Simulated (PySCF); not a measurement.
## Ac³⁺ (actinium, charge +3) across methods

[Rn], closed-shell 1S. Calculation: PySCF 2.14, in cc-pVDZ-X2C (9s8p6d4f1g, 100 functions); the spin-free X2C one-electron Hamiltonian (Gaussian nucleus).

| method | E (hartree) | mean ε 5d (eV) | mean ε 6s (eV) | mean ε 6p (eV) | Σ⟨r²⟩ (bohr²) | ⟨S²⟩ |
| --- | --- | --- | --- | --- | --- | --- |
| r2SCAN | -25707.01 | -103.15 | -62.715 | -41.818 | 52.03 | 0.000 |
| PBE0 | -25706.94 | -105.20 | -64.552 | -42.970 | 51.98 | 0.000 |
| LDA | -25692.37 | -101.87 | -62.148 | -41.562 | 51.96 | 0.000 |
| PBE | -25707.39 | -101.68 | -61.818 | -41.336 | 51.99 | 0.000 |
| UHF | -25700.18233 | -114.29 | -71.334 | -46.608 | 52.30 | 0.000 |

Spin-orbit coupling, which splits the p, d and f shells strongly at this Z, is absent.
